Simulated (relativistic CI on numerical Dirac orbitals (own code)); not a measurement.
One change at a time: No⁷⁴⁺

Base calculation: Dirac-Coulomb-Breit CI, KLI orbitals optimised for each configuration, model QED (radiative potential, 1s self-energy scaled to tabulated hydrogen-like ionisation energies), unscaled Slater integrals.

CI space (outside the closed core [Ne]): 3s2 3p6 3d10, 3s2 3p6 3d9 4s, 3s2 3p6 3d9 4p, 3s2 3p6 3d9 4d, 3s2 3p5 3d10 4s, 3s2 3p6 3d9 4f, 3s2 3p6 3d8 4s2, 3s2 3p5 3d10 4p, 3s2 3p6 3d8 4s 4p, 3s2 3p5 3d10 4d, 3s2 3p6 3d9 5s, 3s2 3p6 3d8 4s 4d, 3s2 3p6 3d8 4p2, 3s2 3p5 3d10 4f, 3s2 3p5 3d9 4s2, 3s 3p6 3d10 4s, 3s2 3p6 3d9 5p, 3s2 3p6 3d8 4p 4d, 3s2 3p6 3d9 5d, 3s2 3p5 3d9 4s 4p, 3s2 3p6 3d9 5f, 3s2 3p6 3d9 5g, 3s 3p6 3d10 4p, 3s2 3p6 3d8 4d2, 3s2 3p5 3d9 4s 4d, 3s2 3p5 3d9 4p2, 3s2 3p4 3d10 4s2, 3s 3p6 3d9 4s2, 3s2 3p6 3d9 6s, 3s2 3p5 3d10 5s, 3s 3p6 3d10 4d, 3s2 3p5 3d9 4p 4d, 3s2 3p6 3d9 6p, 3s2 3p6 3d9 6d, 3s2 3p4 3d10 4s 4p, 3s2 3p5 3d10 5p. Levels of other configurations are missing.

The lowest level and the first level of each name with at least 55 % of one term (blank where a level has no safe partner in the second run):

| Level | Base (eV) | Shift (eV) |
| --- | --- | --- |
| 3s2 3p6 3d10 1S_0 | 0.00 | 0.00 |
| 3s2 3p6 3d9 4s 3D_3 | 3346.62 | -1.08 |
| 3s2 3p6 3d9 4s 1D_2 | 3349.90 | -1.09 |
| 3s2 3p6 3d9 4s 3D_1 | 3654.10 | -1.01 |
| 3s2 3p6 3d9 4s 3D_2 | 3655.87 | -1.01 |
| 3s2 3p6 3d9 4p 3F°_2 | 3828.57 | -1.04 |
| 3s2 3p6 3d9 4p 3F°_4 | 4099.56 | -1.05 |
| 3s2 3p6 3d9 4p 1P°_1 | 4103.32 | -1.08 |
| 3s2 3p6 3d9 4p 3D°_3 | 4107.85 | -1.05 |
| 3s2 3p5 3d10 4s 3P°_2 | 4255.45 | -1.71 |
| 3s2 3p5 3d10 4s 1P°_1 | 4261.41 | -1.71 |
| 3s2 3p6 3d9 4p 3P°_0 | 4402.75 | -0.97 |
| 3s2 3p6 3d9 4d 3G_5 | 4453.00 | -1.24 |
| 3s2 3p6 3d9 4d 3D_3 | 4459.85 | -1.24 |
| 3s2 3p6 3d9 4d 3F_4 | 4462.75 | -1.24 |
| 3s2 3p6 3d9 4d 3P_0 | 4503.22 | -0.84 |
| 3s2 3p6 3d9 4d 3G_3 | 4648.51 | -1.18 |
| 3s2 3p6 3d9 4d 3F_2 | 4658.43 | -1.19 |
| 3s2 3p6 3d9 4f 3P°_0 | 4689.68 | -1.88 |
| 3s2 3p6 3d9 4f 3P°_1 | 4695.79 | -1.87 |
| 3s2 3p6 3d9 4d 1S_0 | 4703.59 | -0.47 |
| 3s2 3p6 3d9 4f 3H°_6 | 4733.44 | -1.84 |

At this charge energies of transitions that change n are usually good to better than 1 %, and those within a shell (Δn = 0) to a few per cent.

One thing was changed in a second run, which moved the levels as shown. Which?
A. one mean potential for all configurations
B. Breit term removed
C. QED terms removed
D. valence Slater integrals scaled by 0.9
E. configuration mixing switched off

A. One mean potential for all configurations. One potential for all configurations removes the relaxation of the orbitals, which moves whole configurations and changes the integrals a little.

LS names give the leading component of a level, which can be under half, so a name can repeat, a term be missing and a line seem to break the LS rules.

Cost: of two timed runs behind this, the shorter needed 3.1 s of wall time and the longer 3.8 s, on one thread (processor not recorded).
